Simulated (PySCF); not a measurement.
A compound of formula C22H14S has these computed shifts in ppm, with the number of atoms in brackets (GIAO PBE0/pcSseg-1, gas phase, PySCF SCF with an in-house response code, fitting set def2-universal-JFIT up to Ne and JKFIT beyond, grid level 2, non-relativistic, geometry: GFN2-xTB; 13C, 1H against isolated TMS; 33S against isolated CS2).

1H: 8.46 (1), 8.28 (1), 8.25 (1), 8.23 (1), 8.20 (1), 8.18 (1), 8.17 (1), 8.07 (1), 8.05 (1), 7.63 (1), 7.43 (1), 6.84 (1), 6.26 (1), 5.62 (1)
13C: 157.1 (1), 138.9 (1), 137.7 (1), 136.6 (1), 135.9 (1), 135.7 (1), 135.0 (1), 134.7 (1), 134.3 (1), 133.7 (1), 133.1 (1), 132.9 (1), 132.7 (1), 132.3 (1), 131.7 (1), 131.6 (1), 131.6 (1), 131.4 (1), 131.2 (1), 130.7 (1), 130.5 (1), 130.1 (1)
33S: 214.5 (1)

Which structure gave them?

c1csc(-c2cccc3ccc4ccc5ccccc5c4c23)c1. Other isomers were not compared.

Cost: the PBE0/pcSseg-1 NMR shielding run behind this (37 atoms in its input) took 61 s of wall time on 2 threads of Arm Neoverse V2, with a peak memory of 1.6 GiB. The host was shared, so the time is rough.
